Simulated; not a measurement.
Ionisation ladder of actinium, from Ac69+ to Ac85+ (ions without a valid solution omitted). Each ion is in the ground configuration listed by NIST, and IE = E(next ion) - E(this ion). Method: scalar-relativistic Kohn-Sham, SCAN, spin-polarised, spherical densities, finite nucleus; open shells are filled with parallel spins first (spin-orbit coupling, left out, can overturn this in heavy ions); meta-GGA in the generalised Kohn-Sham scheme; Fermi nuclear charge, rms radius 5.6697 fm; computed with a radial shooting solver on a logarithmic mesh with Libxc functionals.

species  configuration  E (hartree)  IE, Delta-SCF (eV)  -e(HOMO) (eV)     HOMO  <r> HOMO (bohr)  IE, NIST (eV)    kind  error (eV)
Ac69+         [Ar] 3d2  -20309.9408              8213.8         8133.9    3d up            0.133           8310  theory       -96.2
Ac70+         [Ar] 3d1  -20008.0910              8382.1         8302.3    3d up            0.132           8480  theory       -97.9
Ac71+             [Ar]  -19700.0550              9220.4         9152.7       3p            0.147           8970  theory      +250.4
Ac72+     [Ne] 3s2 3p5  -19361.2134              9367.9         9301.1  3p down            0.147           9120  theory      +247.9
Ac73+     [Ne] 3s2 3p4  -19016.9504              9511.7         9446.8  3p down            0.146           9290  theory      +221.7
Ac74+     [Ne] 3s2 3p3  -18667.4005              9718.3         9648.3    3p up            0.145           9440  theory      +278.3
Ac75+     [Ne] 3s2 3p2  -18310.2594              9868.6         9799.6    3p up            0.145          10480  theory      -611.4
Ac76+     [Ne] 3s2 3p1  -17947.5959             10015.6         9948.0    3p up            0.144          10660  theory      -644.4
Ac79+             [Ne]  -16760.5960               24409          24220       2p           0.0546          23480  theory      +928.7
Ac80+     [He] 2s2 2p5  -15863.5936               24811          24624  2p down           0.0543          23890  theory      +920.6
Ac81+     [He] 2s2 2p4  -14951.8225               25199          25019  2p down           0.0541          24340  theory      +859.0
Ac84+     [He] 2s2 2p1  -12116.3461               26584          26395    2p up           0.0532          29160  theory     -2576.4
Ac85+         [He] 2s2  -11139.4152               29937          29800       2s           0.0581          29850  theory       +86.6

Reference values: NIST Atomic Spectra Database (exp. = measured, semi-emp. = semi-empirical, theory = theoretical value adopted there). The ionisation energy per charge of the ion left behind rises most, in proportion, at Ac79+ ([Ne]), from 130.07 to 305.11 eV. Open shells are spherical and high-spin; term and fine-structure splittings are not resolved. Spin-orbit splitting is averaged out at the scalar-relativistic level.

Timing: 16 timed runs behind this took 0.07 to 0.12 s of wall time each (median 0.095 s), on one thread (processor not recorded).
